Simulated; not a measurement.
Species: neutral meitnerium. Configuration: [Rn] 5f13 6d8 7s2 (a chosen configuration; the ground configuration is not known). Method: scalar-relativistic Kohn-Sham, r2SCAN, spin-polarised, spherical densities, finite nucleus; open shells are filled with parallel spins first (spin-orbit coupling, left out, can overturn this in heavy ions); meta-GGA in the generalised Kohn-Sham scheme; Fermi nuclear charge, rms radius 6.02 fm (estimated from 0.836 A^(1/3) + 0.57 fm); computed with a radial shooting solver on a logarithmic mesh with Libxc functionals.

Normalised radial functions P(r) = r R(r), r in bohr:

```
   r/bohr * 7s up (the largest magnitude, 0.721, reaches the edge; | marks zero)
0.0007405                             | *
 0.001178                             | *
 0.001888                             | *
 0.003003                             | *
 0.004814                             | *
 0.007718                             |*
  0.01227                            *|
  0.01968                          *  |
  0.03155                          *  |
  0.05018                             |*
  0.08044                             |    *
   0.1279                            *|
   0.2051                       *     |
   0.3288                             |      *
    0.523                             |*
   0.8384               *             |
    1.344                             |        *
    2.138                             |                          *
    3.427                             |                *
    5.451                             |   *
    8.739                             *
```

7s up: eigenvalue -9.011 eV, 6 radial nodes at r = 0.0108, 0.0470, 0.122, 0.264, 0.540, 1.18 bohr, <r> = 2.59 bohr, 90 % of the charge inside 3.80 bohr.

The run behind this took 0.41 s (wall time) on one thread (processor not recorded).
